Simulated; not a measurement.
Task: Ionisation of the protactinium ion Pa32+, [Kr] 4d10 4f13, to [Kr] 4d10 4f12 as the strength of local exchange is varied. All-electron calculation, Dirac Kohn-Sham, Slater X-alpha exchange (alpha = 2/3 is LDA exchange), no correlation, spin-unpolarised, spherical densities, finite nucleus; open shells are shared between the two j in proportion to 2j + 1; Fermi nuclear charge, rms radius 5.6995 fm. Program: a radial shooting solver on a logarithmic mesh with Libxc functionals.

| alpha | E(Pa32+) (hartree) | exchange (hartree) | IE (eV) | -e of the level emptied (eV) | <r> of it (bohr) |
|---|---|---|---|---|---|
| 0.631 | -26754.9107 | -387.3026 | 1280.6 | 1244.4 (4f7/2) | 0.3444 |
| 0.667 | -26777.0153 | -409.6999 | 1285.4 | 1249.0 (4f7/2) | 0.3438 |
| 0.848 | -26888.3985 | -522.8006 | 1309.3 | 1272.7 (4f7/2) | 0.3408 |
| 1.04 | -27006.9994 | -643.6727 | 1335.0 | 1298.0 (4f7/2) | 0.3378 |
| ? | -26898.8809 | -533.4655 | 1311.5 | 1274.9 (4f7/2) | 0.3406 |

Which alpha was used in the last row?

Result: alpha = 0.865. NIST Atomic Spectra Database: 1220 +/- 60 eV (theoretical). The central value is not met in this range of alpha. Spin polarisation and multiplet splitting are left out, so open shells lie too high by an amount that depends on their filling. Sharing an open shell by 2j + 1 raises it above the true ground level by a part of the spin-orbit splitting, which enters the differences from NIST.

Beside tabulated values, note that spin-unpolarised runs miss the spin-polarisation part of the exchange energy of open shells.

Timing: 10 timed runs behind this needed 0.14 to 0.15 s of wall time each (median 0.15 s), on one thread (processor not recorded).
